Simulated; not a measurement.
All-electron atom: Ra+ in [Rn] 7s1.

All-electron calculation, scalar-relativistic Kohn-Sham, BLYP, spin-polarised, spherical densities, point nucleus; open shells are filled with parallel spins first (spin-orbit coupling, left out, can overturn this in heavy ions). Program: a radial shooting solver on a logarithmic mesh with Libxc functionals.

Energy parts (eV):
| part | energy |
|---|---|
| total | -679612.67 |
| kinetic | 786396.18 |
| electron-nucleus | -1709449.84 |
| Hartree | 255340.18 |
| exchange-correlation | -11899.19 |

Orbitals (lengths in bohr, moments of r in powers of bohr):
orbital  occ.  eigenvalue (eV)       <r^4>      <r>
1s up       1        -104258.7   2.465e-07  0.01455
1s down     1        -104258.7   2.465e-07  0.01455
2s up       1        -19164.79  0.00003451  0.06116
2s down     1        -19164.79  0.00003451  0.06116
2p up       3        -16140.87  0.00003023  0.05639
2p down     3        -16140.86  0.00003023  0.05639
3s up       1        -4757.764    0.001224   0.1578
3s down     1        -4757.760    0.001224   0.1578
3p up       3        -3908.749    0.001420   0.1611
3p down     3        -3908.745    0.001420   0.1611
3d up       5        -3123.524    0.001092   0.1463
3d down     5        -3123.520    0.001092   0.1463
4s up       1        -1171.106     0.02547   0.3438
4s down     1        -1171.100     0.02547   0.3438
4p up       3        -893.4693     0.03487   0.3687
4p down     3        -893.4625     0.03487   0.3687
4d up       5        -597.6473     0.04483   0.3843
4d down     5        -597.6397     0.04483   0.3843
4f up       7        -277.8894     0.05762   0.3877
4f down     7        -277.8815     0.05762   0.3877
5s up       1        -247.9147      0.5041   0.7312
5s down     1        -247.9011      0.5040   0.7312
5p up       3        -165.0125      0.8449   0.8255
5p down     3        -164.9953      0.8446   0.8255
5d up       5         -74.6053       1.979   0.9961
5d down     5         -74.5770       1.978   0.9960
6s up       1         -40.4467       14.20    1.672
6s down     1         -40.3959       14.12    1.670
6p up       3         -21.9842       37.06    2.091
6p down     3         -21.8868       36.22    2.083
7s up       1          -7.9014       599.5    4.266
7s down     0          -7.4619       608.2    4.269

The highest occupied level is 7s up at -7.901 eV. For comparison, the ionisation energy in NIST's Atomic Spectra Database is 10.147 eV (measured). In exact Kohn-Sham theory the highest level is minus the ionisation energy, but local and semilocal functionals leave it too shallow, through self-interaction and a potential that decays too fast; potentials with the right tail come closer. Spin moment in Bohr magnetons: 1. The density falls to 0.001 e/bohr^3 at r = 4.78 bohr.

Timing: the run behind this took 0.26 s of wall time on one thread (processor not recorded).
